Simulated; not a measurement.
Reactions of CH₄Br₂Si (`[SiH3]C(Br)Br`).

Computed with an electronic-structure code on PBE0-D4/def2-TZVP structures; ΔE is electronic, products minus reactants. CBS: MP2 limit from def2 TZ/QZ plus the TZ coupled-cluster correction, frozen cores. This one scheme is used for every species. Double bonds are as drawn, so ΔE can hold a change between cis and trans. DFT in def2-TZVPP. For Br, Ge outer-core shells are correlated without core-valence functions, which leaves a few kJ/mol of doubt a bond. Scalar relativity is left out up to krypton. One conformer a species, not always the lowest. Close contacts that the SMILES don't draw, and that count in the energies: S···Al 2.54 Å in `[AlH2][O]CS`; S···Al 2.50 Å in `[AlH2][O]CS[SiH3]`.

```csv
reaction,ωB97X-V (kJ/mol),MP2/CBS(def2) (kJ/mol),CCSD(T)/CBS(def2) (kJ/mol)
`[SiH3]C(Br)Br` + `O[SiH](O)S` → `O[SiH](O)S[SiH3]` + `BrCBr`,-69,-67,-65
`[SiH3]C(Br)Br` + `[AlH2][O]CS` → `[AlH2][O]CS[SiH3]` + `BrCBr`,-60,-59,-58
`[SiH3]C(Br)Br` + `N=C=O` → `O=C=N[SiH3]` + `BrCBr`,-92,-88,-87
`[SiH3]C(Br)Br` + fluoromethane → `FCC([SiH3])Br` + HBr,-42,-33,-38
`[SiH3]C(Br)Br` + `F/C=[C](\F)[AlH2]` → `F/[C]([AlH2])=C\[SiH3]` + `FC(Br)Br`,-8,-2,-3
`[SiH3]C(Br)Br` + `C[CH2][GeH3]` → `C[CH]([SiH3])[GeH3]` + `BrCBr`,-3,0,0
`[SiH3]C(Br)Br` + H–F → `F[SiH3]` + `BrCBr`,-136,-123,-126
`[SiH3]C(Br)Br` + H–F → `FC(Br)Br` + SiH₄,69,105,92
`[SiH3]C(Br)Br` + `C#CO` → `C#CO[SiH3]` + `BrCBr`,-94,-91,-91
```

Largest T1 diagnostic: 0.018, for `N=C=O`.

Wall-clock times of runs on species here (2 to 14 atoms): PBE0-D4/def2-TZVPP single point (21 runs), 0.15 to 9 s each on 2 to 4 threads, plus one NVIDIA H100 GPU for one of the runs; PBE0-D4/def2-TZVP vibrational analysis (16 runs), 1.2 s to 3.9 min each on 2 to 4 threads. They ran on various AMD EPYC and Arm Neoverse processors (where recorded). Some hosts and some GPUs were shared, so the times are rough. The program was a development build.
